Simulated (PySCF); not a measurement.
Intended: C₂H₅FO₂Sn, singlet, at a GFN2-xTB geometry (such geometries of metal compounds can be far from the true shape) (all electrons, no relativity), CASSCF(6,4)/STO-3G (PySCF).

PySCF was given this input:
```python
from pyscf import gto, scf, mcscf
import numpy

mol = gto.Mole()
mol.atom = '''
    C    -2.794463   -0.661931   -0.276677
    C    -1.953061    0.324185   -0.067625
    Sn    0.176914    0.075693   -0.010154
    O     1.063473   -1.222874   -1.177191
    O     1.043331    1.800318   -0.246871
    F     0.877648   -0.600058    1.721853
    H    -2.479682   -1.681286   -0.433424
    H    -3.860443   -0.480887   -0.301812
    H    -2.243888    1.349825    0.091511
    H     1.471283   -1.950561   -0.705701
    H     1.998906    1.785716   -0.181235
'''
mol.basis = 'sto-3g'
mol.charge = 0
mol.spin = 0
mol.verbose = 4
mol.build()

mf = scf.RHF(mol)
mf.kernel()
mc = mcscf.CASSCF(mf, 6, 4)
mc.fix_spin_(ss=0.0)
mc.kernel()
occ = numpy.linalg.eigvalsh(mc.fcisolver.make_rdm1(mc.ci, mc.ncas, mc.nelecas))[::-1]
ss = mc.fcisolver.spin_square(mc.ci, mc.ncas, mc.nelecas)[0]
print('natural occupations', occ.round(4), ' <S^2>', round(ss, 4))
```

What the program printed (banner, timings and long lists left out):

```
PySCF version 2.14.0

[INPUT] verbose = 4
[INPUT] num. atoms = 11
[INPUT] num. electrons = 92
[INPUT] charge = 0
[INPUT] spin (= nelec alpha-beta = 2S) = 0
[INPUT] symmetry False subgroup None
[INPUT] Mole.unit = angstrom
[INPUT] Symbol           X                Y                Z      unit          X                Y                Z       unit  Magmom
[...]
nuclear repulsion = 641.09377546182
number of shells = 31
number of NR pGTOs = 171
number of NR cGTOs = 57
basis = sto-3g
ecp = {}

******** <class 'pyscf.scf.hf.RHF'> ********
method = RHF
initial guess = minao
damping factor = 0
level_shift factor = 0
DIIS = <class 'pyscf.scf.diis.CDIIS'>
diis_start_cycle = 1
diis_space = 8
diis_damp = 0
SCF conv_tol = 1e-09
SCF conv_tol_grad = None
SCF max_cycles = 50
direct_scf = True
direct_scf_tol = 1e-13
Set gradient conv threshold to 3.16228e-05
Initial guess from minao.
init E= -6270.00542973178
[...]
cycle= 1 E= -6286.44178474107  delta_E= -16.4  |g|= 0.722  |ddm|= 4.11
[...]
cycle= 2 E= -6286.69209605616  delta_E= -0.25  |g|= 0.174  |ddm|= 1.46
[...]
cycle= 3 E= -6286.70582940423  delta_E= -0.0137  |g|= 0.0458  |ddm|= 0.319
[...]
cycle= 4 E= -6286.70733750636  delta_E= -0.00151  |g|= 0.0168  |ddm|= 0.117
[...]
cycle= 5 E= -6286.70747879062  delta_E= -0.000141  |g|= 0.00546  |ddm|= 0.034
[...]
cycle= 6 E= -6286.7075062797  delta_E= -2.75e-05  |g|= 0.00214  |ddm|= 0.0158
[...]
cycle= 7 E= -6286.70750908703  delta_E= -2.81e-06  |g|= 0.000497  |ddm|= 0.00568
[...]
cycle= 8 E= -6286.70750926607  delta_E= -1.79e-07  |g|= 0.00014  |ddm|= 0.00135
[...]
cycle= 9 E= -6286.70750928357  delta_E= -1.75e-08  |g|= 2.08e-05  |ddm|= 0.000516
[...]
cycle= 10 E= -6286.70750928403  delta_E= -4.57e-10  |g|= 7.99e-06  |ddm|= 7.27e-05
[...]
Extra cycle  E= -6286.70750928409  delta_E= -5.55e-11  |g|= 4.04e-06  |ddm|= 1.93e-05
converged SCF energy = -6286.70750928409

******** <class 'pyscf.mcscf.mc1step.CASSCF'> ********
CAS (2e+2e, 6o), ncore = 44, nvir = 7
max_cycle_macro = 50
max_cycle_micro = 4
conv_tol = 1e-07
conv_tol_grad = None
orbital rotation max_stepsize = 0.02
orbital rotation threshold for CI restart = 0.01
augmented hessian ah_max_cycle = 30
augmented hessian ah_conv_tol = 1e-12
augmented hessian ah_linear dependence = 1e-14
augmented hessian ah_level shift = 1e-08
augmented hessian ah_start_tol = 2.5
augmented hessian ah_start_cycle = 3
augmented hessian ah_grad_trust_region = 3
kf_trust_region = 3
kf_interval = 4
ci_response_space = 4
ci_grad_trust_region = 3
[...]
CASCI E = -6286.71397165770  S^2 = 0.0000000
[...]
macro iter   8 ( 19 JK    4 micro), CASSCF E = -6286.74474662723  dE =  3.89168676e-04  S^2 = 0.0000000
               |grad[o]|=0.00564  |grad[c]|=0.0027  |ddm|=0.00293  |maxRot[o]|=0.189
macro iter   9 ( 21 JK    4 micro), CASSCF E = -6286.74515627672  dE = -4.09649496e-04  S^2 = 0.0000000
               |grad[o]|=0.00469  |grad[c]|=0.000677  |ddm|=0.0027  |maxRot[o]|=0.0866
macro iter  10 ( 21 JK    4 micro), CASSCF E = -6286.74542338326  dE = -2.67106537e-04  S^2 = 0.0000000
               |grad[o]|=0.00342  |grad[c]|=0.000842  |ddm|=0.00235  |maxRot[o]|=0.174
macro iter  11 ( 21 JK    4 micro), CASSCF E = -6286.74558448835  dE = -1.61105087e-04  S^2 = 0.0000000
               |grad[o]|=0.00238  |grad[c]|=0.00111  |ddm|=0.00153  |maxRot[o]|=0.233
macro iter  12 ( 21 JK    4 micro), CASSCF E = -6286.74572282562  dE = -1.38337277e-04  S^2 = 0.0000000
               |grad[o]|=0.00167  |grad[c]|=0.00196  |ddm|=0.00103  |maxRot[o]|=0.249
macro iter  13 ( 21 JK    4 micro), CASSCF E = -6286.74587746508  dE = -1.54639460e-04  S^2 = 0.0000000
               |grad[o]|=0.00112  |grad[c]|=0.00264  |ddm|=0.000606  |maxRot[o]|=0.287
macro iter  14 ( 21 JK    4 micro), CASSCF E = -6286.74601194416  dE = -1.34479081e-04  S^2 = 0.0000000
               |grad[o]|=0.000718  |grad[c]|=0.00205  |ddm|=0.00129  |maxRot[o]|=0.283
macro iter  15 (  7 JK    2 micro), CASSCF E = -6286.74601973575  dE = -7.79158381e-06  S^2 = 0.0000000
               |grad[o]|=0.0005  |grad[c]|=0.00043  |ddm|=0.000617  |maxRot[o]|=0.0492
macro iter  16 ( 11 JK    2 micro), CASSCF E = -6286.74602494988  dE = -5.21413040e-06  S^2 = 0.0000000
               |grad[o]|=0.00037  |grad[c]|=0.000579  |ddm|=0.000364  |maxRot[o]|=0.0616
macro iter  17 ( 10 JK    2 micro), CASSCF E = -6286.74602546310  dE = -5.13220584e-07  S^2 = 0.0000000
               |grad[o]|=0.000203  |grad[c]|=0.000222  |ddm|=0.000108  |maxRot[o]|=0.0169
macro iter  18 (  7 JK    1 micro), CASSCF E = -6286.74602552682  dE = -6.37173798e-08  S^2 = 0.0000000
               |grad[o]|=5.64e-05  |grad[c]|=0.000135  |ddm|=3.36e-05  |maxRot[o]|=0.00485
1-step CASSCF converged in  18 macro (295 JK  59 micro) steps
CASSCF canonicalization
Density matrix diagonal elements [1.97140523 1.95187953 0.00934073 0.02698173 0.01708533 0.02330743]
CASSCF energy = -6286.74602552682
CASCI E = -6286.74602552682  E(CI) = -3.96018430789627  S^2 = 0.0000000
natural occupations [1.9740e+00 1.9511e+00 4.9500e-02 2.4600e-02 6.0000e-04 3.0000e-04]  <S^2> 0.0
```

Problem. What went wrong, and how is it mended?

Solution. The numbers of orbitals and electrons are swapped; PySCF takes orbitals first. The run ends without an error, but with the wrong result: -6286.74603 Eh against -6286.74957 Eh for the correct input (2.22 kcal/mol). Mend: CASSCF(mf, 4, 6).
```diff
 mf.kernel()
-mc = mcscf.CASSCF(mf, 6, 4)
+mc = mcscf.CASSCF(mf, 4, 6)
 mc.fix_spin_(ss=0.0)
```
